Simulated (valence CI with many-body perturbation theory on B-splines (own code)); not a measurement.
The numbers below are computed, except where a source is named.
Ra23+: what the settings do

Level of theory: relativistic CI+MBPT: five valence electrons over a frozen Dirac-Fock core [Kr] 4d10 4f14, a basis of 6 s, 6 p, 5 d, 3 f, 1 g functions for each j, with the one-electron correlation potential Σ1, the two-electron term Σ2, the three-electron term Σ3, Breit, model QED; selected CI, second order for the rest, scaled by the run's own slope (own B-spline code, finite nucleus).

No measured levels were compared; by estimate levels hold to about 250 cm⁻¹ or 0.2 % of their energy and the worst to 1 %, as in measured heavy ions of charge 2 to 7; those with d or f electrons hold less well. The list stops below the first excitations out of the core.

The reference run has the lowest level (5s^2 5p1/2^2 5p3/2) J=3/2 and an ionisation energy of 640.648 eV. Its largest variational space holds 10000 state functions.

Levels are named by their leading jj configuration (3d3/2^4 stands for four electrons in 3d with j = 3/2), which in mixed levels can hold well under half, so a name can repeat and another be missing.

Changed runs:
A. size limit of the variational space 10000 → 3000; second order for the rest on → off
B. size limit of the variational space 10000 → 1500; orbitals per symmetry with explicit Σ2 and valence Breit (the others get mean screening factors) 5 → 3
C. averaging of valence orbitals over low configurations on → off
D. closed core [Kr] 4d10 4f14 → [Kr] 4d10 4f14 5s1 (bad on purpose)

Excitation energies of the reference run in cm⁻¹, and shifts in cm⁻¹:

```
                     Level  Reference       A       B         C
(5s^2 5p1/2 5p3/2^2) J=3/2     370995     +54     +26      +1.4
(5s^2 5p1/2 5p3/2^2) J=5/2     395352     -95     +47      +2.0
(5s^2 5p1/2 5p3/2^2) J=1/2     426173    -248     +85      +1.6
(5s^2 5p1/2^2 5d3/2) J=3/2     730828    +196     +36       +14
      (5s^2 5p3/2^3) J=3/2     802024     -29    +106      +2.6
(5s^2 5p1/2^2 5d5/2) J=5/2     805906    +484     +23       +11
(5s 5p1/2^2 5p3/2^2) J=5/2     862575    +542     +49       +13
    Ionisation energy (eV)    640.648  -0.037  +0.027  +0.00093
```

Run D: It gave no result: the perturbation theory needs a core of closed shells. The program said: "the core must hold closed shells only".

Timing: 4 of the runs behind this took 56 to 72 s of wall time each, on one thread of Arm Neoverse V2. The hosts were shared with other jobs, which can slow a run.
